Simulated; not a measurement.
Reactions of `OC(F)(Cl)C=[Se]`.

Program: an electronic-structure code. Geometries: PBE0-D4/def2-TZVP. ΔE: electronic, gas phase. CCSD(T)/CBS is the MP2 limit (def2-TZVPP, def2-QZVPP) plus CCSD(T) − MP2 in def2-TZVPP, frozen cores. This one scheme is used for every species, atoms too. For atomizations the MP2-based limit and the directly extrapolated one differ by several kJ/mol either way, and by 10 to 25 for some Ge, Se and Sn compounds, so smaller differences from it don't rank the levels. Functionals use def2-TZVPP. No spin–orbit coupling; open shells (•) take unrestricted orbitals. Spin–orbit coupling would lower the free atoms: a little for C, Cl, F, O; clearly for Se. Bonds to Se are less sure, by a few kJ/mol each and by 10 to 20 or more in all where they break to atoms, as the def2 sets lack core-valence functions. Scalar relativity is left out up to krypton. One conformer a species, not always the lowest.

```json
{"reaction": "`OC(F)(Cl)C=[Se]` → 2 C• + Cl• + F• + 2 H• + O• + Se•", "ωB97M-V (eV)": "30.28", "MP2/CBS(def2) (eV)": "31.68", "CCSD(T)/CBS(def2) (eV)": "30.34"}
{"reaction": "`OC(F)(Cl)C=[Se]` + H₂S → `SC=[Se]` + `OC(F)Cl`", "ωB97M-V (eV)": "-0.25", "MP2/CBS(def2) (eV)": "-0.26", "CCSD(T)/CBS(def2) (eV)": "-0.23"}
{"reaction": "`OC(F)(Cl)C=[Se]` + `PS` → `PSC=[Se]` + `OC(F)Cl`", "ωB97M-V (eV)": "-0.25", "MP2/CBS(def2) (eV)": "-0.32", "CCSD(T)/CBS(def2) (eV)": "-0.26"}
{"reaction": "`OC(F)(Cl)C=[Se]` + `O[SiH3]` → `OC(F)(Cl)O[SiH3]` + `C=[Se]`", "ωB97M-V (eV)": "0.13", "MP2/CBS(def2) (eV)": "0.32", "CCSD(T)/CBS(def2) (eV)": "0.20"}
{"reaction": "`OC(F)(Cl)C=[Se]` + H–F → `OC(F)(F)Cl` + `C=[Se]`", "ωB97M-V (eV)": "0.13", "MP2/CBS(def2) (eV)": "0.45", "CCSD(T)/CBS(def2) (eV)": "0.30"}
```

Largest T1 diagnostic: 0.017, for `SC=[Se]`.

Wall times of runs on species here (2 to 10 atoms): PBE0-D4/def2-TZVPP single point (11 runs), 0.15 to 6 s each; B97M-V/def2-TZVPP single point (11 runs), 0.45 to 17 s each; MP2/def2-QZVPP single point (7 runs), 4.3 to 34 s each; PBE0-D4/def2-TZVP relaxation (11 runs), 0.6 to 59 s each; CCSD(T)/def2-TZVPP single point (11 runs), 0.25 s to 5.4 min each; PBE0-D4/def2-TZVP vibrational analysis (11 runs), 1.2 s to 3.2 min each. They ran on 2 to 4 threads of various AMD EPYC and Arm Neoverse processors (where recorded). Some hosts were shared, and the program was a development build.
